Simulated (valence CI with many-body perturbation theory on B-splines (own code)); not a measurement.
## E1 transitions of Fm34+

Calculated by relativistic CI+MBPT: six valence electrons over a frozen Dirac-Fock core [Kr] 4d10 4f14, a basis of 9 s, 9 p, 8 d, 6 f, 3 g, 1 h functions for each j, with the one-electron correlation potential Σ1, the two-electron term Σ2, the three-electron term Σ3, Breit, model QED; selected CI, second order for the rest, scaled by the run's own slope (own B-spline code, finite nucleus).

No measured spectrum was set against this ion. As an estimate, large intervals hold to a few tenths of a per cent, small ones and those within an open d or f shell to about a per cent. Among the levels kept, up to 320 cm⁻¹ of a level comes from second order outside the variational space, and about a tenth of that is noise between levels of different J, which matters for small intervals. The list stops below the first excitations out of the core.

Lines 1 to 26 of 26 in falling wavelength, among levels below 238.64 eV, chosen from the strongest by gf and those to the six lowest levels. Wavelengths and rates use the calculated energies. Electric multipoles are in the length gauge, E1 and E2 with the static RPA response of the core. Weak lines are less certain than strong ones. Lines between different terms over intervals too small for the method are left out, as are lines whose strength nearly cancels. The highest levels of a list are the least certain.

Levels are named by their leading jj configuration (3d3/2^4 stands for four electrons in 3d with j = 3/2), which in mixed levels can hold well under half, so a name can repeat and another be missing.

```csv
λ vac (Å),Upper,Lower,A (s⁻¹),log gf,Branch %
2151,(5s^2 5p1/2^2 5p3/2 5d3/2) J=2,(5s^2 5p1/2 5p3/2^3) J=2,5.84e+03,-4.69,0.0
1510,(5s^2 5p1/2^2 5p3/2 5d3/2) J=1,(5s^2 5p1/2 5p3/2^3) J=2,1.31e+05,-3.87,0.0
1450,(5s^2 5p1/2^2 5p3/2 5d3/2) J=3,(5s^2 5p1/2 5p3/2^3) J=2,7.87e+03,-4.76,0.0
1405,(5s^2 5p1/2^2 5p3/2 5d3/2) J=2,(5s^2 5p1/2 5p3/2^3) J=1,9.63e+03,-4.85,0.0
1156,(5s^2 5p1/2^2 5p3/2 5d3/2) J=0,(5s^2 5p1/2 5p3/2^3) J=1,9.16e+04,-4.74,100.0
1100,(5s^2 5p1/2^2 5p3/2 5d3/2) J=1,(5s^2 5p1/2 5p3/2^3) J=1,1.48e+04,-5.09,0.0
404.0,(5s^2 5p1/2^2 5p3/2 5d5/2) J=2,(5s^2 5p1/2 5p3/2^3) J=2,5.93e+06,-3.14,0.0
367.4,(5s^2 5p1/2^2 5p3/2 5d5/2) J=2,(5s^2 5p1/2 5p3/2^3) J=1,5.35e+06,-3.27,0.0
325.1,(5s^2 5p1/2^2 5p3/2 5d5/2) J=3,(5s^2 5p1/2 5p3/2^3) J=2,7.89e+04,-5.06,0.0
304.7,(5s^2 5p1/2^2 5p3/2 5d5/2) J=1,(5s^2 5p1/2 5p3/2^3) J=2,9.44e+06,-3.40,0.0
283.4,(5s^2 5p1/2^2 5p3/2 5d5/2) J=1,(5s^2 5p1/2 5p3/2^3) J=1,1.59e+05,-5.24,0.0
148.0,(5s 5p1/2^2 5p3/2^3) J=2,(5s^2 5p1/2 5p3/2^3) J=2,1.13e+10,-0.73,1.7
142.8,(5s 5p1/2^2 5p3/2^3) J=2,(5s^2 5p1/2 5p3/2^3) J=1,1.40e+10,-0.67,2.2
134.2,(5s 5p1/2^2 5p3/2^3) J=1,(5s^2 5p1/2 5p3/2^3) J=2,3.54e+10,-0.54,2.9
129.8,(5s 5p1/2^2 5p3/2^3) J=1,(5s^2 5p1/2 5p3/2^3) J=1,7.26e+09,-1.26,0.6
99.82,(5s^2 5p1/2^2 5p3/2 5d3/2) J=1,(5s^2 5p1/2^2 5p3/2^2) J=0,1.07e+10,-1.32,23.8
96.76,(5s^2 5p1/2^2 5p3/2 5d3/2) J=2,(5s^2 5p1/2^2 5p3/2^2) J=2,1.81e+10,-0.90,100.0
94.95,(5s^2 5p1/2^2 5p3/2 5d3/2) J=1,(5s^2 5p1/2^2 5p3/2^2) J=2,3.43e+10,-0.86,76.2
94.70,(5s^2 5p1/2^2 5p3/2 5d3/2) J=3,(5s^2 5p1/2^2 5p3/2^2) J=2,1.71e+09,-1.79,100.0
81.00,(5s^2 5p1/2^2 5p3/2 5d5/2) J=2,(5s^2 5p1/2^2 5p3/2^2) J=2,2.15e+11,0.03,100.0
79.13,(5s^2 5p1/2^2 5p3/2 5d5/2) J=1,(5s^2 5p1/2^2 5p3/2^2) J=0,3.85e+11,0.04,87.0
77.24,(5s^2 5p1/2^2 5p3/2 5d5/2) J=3,(5s^2 5p1/2^2 5p3/2^2) J=2,7.37e+11,0.66,100.0
76.04,(5s^2 5p1/2^2 5p3/2 5d5/2) J=1,(5s^2 5p1/2^2 5p3/2^2) J=2,5.74e+10,-0.83,13.0
60.15,(5s 5p1/2^2 5p3/2^3) J=2,(5s^2 5p1/2^2 5p3/2^2) J=2,6.24e+11,0.23,96.1
59.49,(5s 5p1/2^2 5p3/2^3) J=1,(5s^2 5p1/2^2 5p3/2^2) J=0,4.04e+11,-0.19,32.8
57.72,(5s 5p1/2^2 5p3/2^3) J=1,(5s^2 5p1/2^2 5p3/2^2) J=2,7.85e+11,0.07,63.7
```

Cost: the calculation behind this needed 7 min of wall time on one thread of Intel Xeon at 2.3 GHz. The host was shared with other jobs, which can slow a run.
